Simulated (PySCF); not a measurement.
Predicted microwave data (CAM-B3LYP/def2-SVPD in PySCF (dipole) on a GFN2-xTB geometry, gas phase) for one isomer of C7H7N:

```
Rotational constants : A = 5380, B = 1656, C = 1266 MHz
Dipole components    : |μa| = 1.28 D, |μb| = 1.38 D, |μc| = 0.00 D
Inertial defect      : 0.00 u·Å²
κ                    : -0.81
```

**Question.** Which candidate fits, each taken in the one conformer that was computed?
A. `[H]/[N:1]=[CH:2]/[CH:3]=[C:4]1[CH:5]=[CH:6][CH:7]=[CH:8]1` with N1–C2–C3–C4 180°
B. `N#C[C@@H]1[C@H]2C[C@@H]3[C@H]2[C@H]13`
C. `[CH2:1]=[CH:2][c:3]1[cH:4][cH:5][cH:6][cH:7][n:8]1` with C1–C2–C3–C4 180°

**Answer.** C. It is C=Cc1ccccn1, an asymmetric top, point group Cs. The candidates at the same level (rigid rotor, commonest isotopes):

| SMILES | A (MHz) | B (MHz) | C (MHz) | μa (D) | μb (D) | μc (D) | Δ (u·Å²) | point group | rotor |
| --- | --- | --- | --- | --- | --- | --- | --- | --- | --- |
| C=Cc1ccccn1 | 5380 | 1656 | 1266 | 1.28 | 1.38 | 0.00 | 0.00 | Cs | asymmetric top |
| N#C[C@@H]1[C@H]2C[C@@H]3[C@H]2[C@H]13 | 5854 | 1683 | 1564 | 4.38 | 0.18 | 0.68 | -63.35 | C1 | near-prolate asymmetric top |
| [H]/N=C/C=C1C=CC=C1 | 7348 | 1159 | 1001 | 0.71 | 1.50 | 0.00 | 0.00 | Cs | near-prolate asymmetric top |

`N#C[C@@H]1[C@H]2C[C@@H]3[C@H]2[C@H]13` has C 23 % too high; `[H]/N=C/C=C1C=CC=C1` has A 37 % too high. In the right answer the mirror of this Cs structure is the ab plane, so μc vanishes by symmetry. No structure here is proved a minimum.

Cost: 3 timed runs behind this (TDDFT CAM-B3LYP/def2-SVPD; inputs of 15 atoms) needed 35 to 72 s of wall time each, on one thread of Arm Neoverse N1 or Arm Neoverse V2 (where recorded). Some hosts were shared with other jobs.
